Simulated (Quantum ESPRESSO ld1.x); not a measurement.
The numbers below are computed, except where a source is named.
Np27+, 66 electrons, occupied as [Kr] 4d10 4f14 5s2 5p4.

Code: ld1.x of Quantum ESPRESSO 7.5. Model: scalar-relativistic Kohn-Sham, relativistic LDA (MacDonald-Vosko exchange, VWN5 correlation), spin-unpolarised, spherical densities, point nucleus.

Energy parts (eV):
total: -772423.2
kinetic: 911325.0
electron-nucleus: -1911668.5
Hartree: 238065.9
exchange-correlation: -10145.6

Orbitals (lengths in bohr, moments of r in powers of bohr; <r^-3> diverges for s and p1/2):
1s: occ. 2; eigenvalue (eV) -119046; <r^4> 1.875e-07
2s: occ. 2; eigenvalue (eV) -22954.6; <r^4> 0.00002551
2p: occ. 6; eigenvalue (eV) -19145.6; <r^-3> 49180; <r^4> 0.00002343
3s: occ. 2; eigenvalue (eV) -6344.76; <r^4> 0.0008947
3p: occ. 6; eigenvalue (eV) -5288.56; <r^-3> 12020; <r^4> 0.001072
3d: occ. 10; eigenvalue (eV) -4391.37; <r^-3> 1331; <r^4> 0.0008226
4s: occ. 2; eigenvalue (eV) -2132.55; <r^4> 0.01756
4p: occ. 6; eigenvalue (eV) -1784.43; <r^-3> 3238; <r^4> 0.02413
4d: occ. 10; eigenvalue (eV) -1441.04; <r^-3> 330.3; <r^4> 0.02918
4f: occ. 14; eigenvalue (eV) -1078.99; <r^-3> 75.80; <r^4> 0.02995
5s: occ. 2; eigenvalue (eV) -957.185; <r^4> 0.2384
5p: occ. 4; eigenvalue (eV) -833.738; <r^-3> 985.2; <r^4> 0.3370

The highest occupied level is 5p at -833.74 eV. The density falls to 0.001 e/bohr^3 at r = 1.48 bohr.

Cost: the calculation behind this took 1.7 s of wall time on one thread (processor not recorded).
